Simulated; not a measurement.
He+, configuration 1s0.75 2s0.25 (fractional occupations, a model configuration).

Method: non-relativistic Kohn-Sham, PW91, spin-polarised, spherical densities, point nucleus; open shells are filled with parallel spins first; computed with a radial shooting solver on a logarithmic mesh with Libxc functionals.

Energy parts (Ry):
| part | energy |
|---|---|
| total | -3.31930 |
| kinetic | 3.31048 |
| electron-nucleus | -6.55425 |
| Hartree | 0.87053 |
| exchange-correlation | -0.94606 |

Orbitals (lengths in bohr, moments of r in powers of bohr; r(max) is where P^2 peaks; r(90%) holds 90 % of the orbital's charge):
[
 {"orbital": "1s up", "occ.": "0.75", "eigenvalue (Ry)": "-3.40709", "r(90%)": "1.32", "r(max)": "0.4858", "<1/r>": "2.044", "<r^4>": "1.379"},
 {"orbital": "2s up", "occ.": "0.25", "eigenvalue (Ry)": "-0.60262", "r(90%)": "5.27", "r(max)": "2.916", "<1/r>": "0.4226", "<r^4>": "317.0"},
 {"orbital": "2p up", "occ.": "0", "eigenvalue (Ry)": "-0.53439", "r(90%)": "5.04", "r(max)": "2.510", "<1/r>": "0.4096", "<r^4>": "263.9"}
]

The highest occupied level is 2s up at -8.199 eV. The spin density at the nucleus is 2.110 e/bohr^3 (1s 2.053, 2s 0.057), a Fermi contact field of 111 T. Virial ratio -V/T = 2.00267.

Time and hardware: the calculation behind this needed 0.05 s on one thread (processor not recorded).
